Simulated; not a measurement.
Charge is removed step by step from the 3s1/2 level of neutral selenium, starting from [Ar] 3d10 4s2 4p4. Method: Dirac Kohn-Sham, PBE, spin-unpolarised, spherical densities, finite nucleus; open shells fill j = l - 1/2 first; Fermi nuclear charge, rms radius 4.14 fm; computed with a radial shooting solver on a logarithmic mesh with Libxc functionals. At the starting occupation the eigenvalue is -213.33 eV. Estimate the energy to remove one whole electron from this level, the eigenvalue at the end, and how far E(n) bends from a straight line.

Answer. Delta-SCF 224.98 eV; final eigenvalue -237.11 eV; the deviation from the straight line is -2.976 eV at 0.5 electron removed, the largest on the grid computed. Slater's transition state (half an electron removed) gives 224.86 eV. Integrating minus the eigenvalue over the occupation (Janak's theorem) gives 224.98 eV. The mean slope of the eigenvalue, de/dn, is 23.8 eV per electron.

Cost: 5 timed runs behind this took 0.12 to 0.16 s of wall time each (median 0.15 s), on one thread (processor not recorded).
